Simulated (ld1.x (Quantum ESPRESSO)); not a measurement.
# How hard is this No TM semilocal potential?

No (Z = 102), norm-conserving Troullier–Martins (semilocal form), made with ld1.x (Quantum ESPRESSO) 7.5 (LDA (PZ), scalar-relativistic). Core [Xe] 4f14 5d10, reference 5f14 6s2 6p6 6d0 7s2 7p0. Waves: 6s (bound): rc 1.40 bohr; 6p (bound): rc 1.85 bohr; 6d (bound, empty): rc 2.45 bohr; 5f (bound): rc 1.00 bohr. Local part: the f channel. Core correction: a·sin(br)/r model core inside 0.75 bohr.

Occupied shells without a wave of their own: 7s. They enter only through the test configuration that unscreens the potential, and ld1.x also counts them in the model core charge.

The pseudo-atom Hamiltonian at the reference potential is diagonalised in spherical Bessel functions j_l(qr) that vanish at 20 bohr, with q² up to the cutoff. All-electron valence levels (Ry): 6s -4.7271, 7s -0.3198, 6p -1.9003, 7p -0.0618, 6d -0.0304, 5f -0.4368.

**Question.** How do the lowest levels (Ry) of each channel move with the cutoff, and are there ghosts?

**Answer.**

```csv
cutoff (Ry),s #1,s #2,p #1,p #2,p #3,d #1,f #1,f #2,Σ f·Δε (mRy)
8,-3.7260,-0.2407,-1.7977,-0.0558,0.0636,-0.0180,0.0846,0.2140,10095.6
25,-4.6102,-0.3126,-1.8902,-0.0619,0.0614,-0.0303,0.0846,0.2138,7628.0
50,-4.6884,-0.3232,-1.8994,-0.0624,0.0612,-0.0303,0.0846,0.2133,7395.1
100,-4.7246,-0.3266,-1.9003,-0.0624,0.0612,-0.0303,-0.1210,0.0847,4432.6
180,-4.7270,-0.3268,-1.9003,-0.0624,0.0612,-0.0303,-0.4287,0.0847,120.3
400,-4.7271,-0.3268,-1.9003,-0.0624,0.0612,-0.0303,-0.4372,0.0847,0.0
```

Result: no extra level below or beside the all-electron valence levels (s, p, d, f tested); the semilocal form is local in each channel, so this says nothing of the separable form that plane-wave codes build from it; 10 mRy is reached at 230 Ry and 1 mRy at 300 Ry.

ld1.x takes every shell without a wave as core, so the model core holds the 7s electrons as well and exchange and correlation see them twice. This cancels in the reference configuration, but the file is broken for other ones, and its errors say nothing about a proper core correction. 1 of 9 tests not solved or not reliable.

The calculation behind this took 5.4 s (wall time) on one thread (processor not recorded).
